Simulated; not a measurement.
Results of a calculation; reference values are marked as such.
Al IV, configuration [He] 2s1.75 2p6 3p0.25 (fractional occupations, a model configuration). Level of theory: scalar-relativistic Kohn-Sham, r2SCAN, spin-polarised, spherical densities, finite nucleus; open shells are filled with parallel spins first; meta-GGA in the generalised Kohn-Sham scheme; Fermi nuclear charge, rms radius 3.061 fm (a radial shooting solver on a logarithmic mesh with Libxc functionals).

Normalised radial functions P(r) = r R(r), r in bohr:

```
   r/bohr * 2p up (the largest magnitude, 1.25, reaches the edge; | marks zero)
  0.01289 *
  0.01454 |*
  0.01639 |*
  0.01848 |*
  0.02083 |*
  0.02349 |*
  0.02649 | *
  0.02986 | *
  0.03367 |  *
  0.03796 |   *
   0.0428 |   *
  0.04826 |    *
  0.05441 |     *
  0.06135 |       *
  0.06973 |         *
  0.07862 |           *
  0.08864 |             *
  0.09995 |                *
   0.1127 |                   *
   0.1271 |                      *
   0.1433 |                         *
   0.1615 |                             *
   0.1821 |                                 *
   0.2053 |                                      *
   0.2315 |                                          *
    0.261 |                                             *
   0.2943 |                                                 *
   0.3318 |                                                   *
   0.3741 |                                                     *
   0.4218 |                                                      *
   0.4794 |                                                     *
   0.5406 |                                                   *
   0.6095 |                                                *
   0.6872 |                                            *
   0.7748 |                                       *
   0.8736 |                                 *
    0.985 |                           *
    1.111 |                     *
    1.252 |                *
    1.412 |           *
    1.592 |       *
    1.795 |    *
    2.024 |  *
    2.282 | *
    2.572 |*
      2.9 *
    3.297 *
    3.717 *
    4.191 *
    4.725 *
    5.327 *
    6.007 *
    6.773 *
    7.636 *
```

2p up: eigenvalue -111.01 eV, 0 radial nodes, <r> = 0.589 bohr, 90 % of the charge inside 0.989 bohr.

Timing: the run behind this took 0.08 s (wall time) on one thread (processor not recorded).
